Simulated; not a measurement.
Am35+, configuration [Kr] 4d10 4f14. All-electron calculation, Dirac Kohn-Sham, PBE, spin-unpolarised, spherical densities, finite nucleus; Fermi nuclear charge, rms radius 5.9048 fm. Program: a radial shooting solver on a logarithmic mesh with Libxc functionals.

Normalised radial functions P(r) = r R(r) (large component), r in bohr:

r,4s1/2,4p1/2
0.0007593,0.2755,0.0499
0.001097,0.3455,0.0693
0.001572,0.4226,0.0963
0.002272,0.5039,0.1367
0.003256,0.5722,0.1948
0.004705,0.6048,0.2820
0.006744,0.5608,0.4034
0.009666,0.3921,0.5641
0.01397,0.0522,0.7516
0.02002,-0.4134,0.8919
0.02892,-0.8340,0.8436
0.04146,-0.8228,0.4185
0.0599,-0.0670,-0.4390
0.08585,1.0217,-1.2115
0.1231,1.1659,-0.9557
0.1778,-0.4295,0.6664
0.2548,-2.0414,2.0525
0.3682,-1.7527,1.7114
0.5278,-0.5916,0.6027
0.7625,-0.0654,0.0735
1.093,-0.0018,0.0023

4s1/2: eigenvalue -2615.6 eV, 3 radial nodes at r = 0.0146, 0.0612, 0.165 bohr, <r> = 0.301 bohr, 90 % of the charge inside 0.430 bohr. 4p1/2: eigenvalue -2448.0 eV, 2 radial nodes at r = 0.0504, 0.156 bohr, <r> = 0.298 bohr, 90 % of the charge inside 0.431 bohr.

The run behind this took 0.11 s on one thread (processor not recorded).
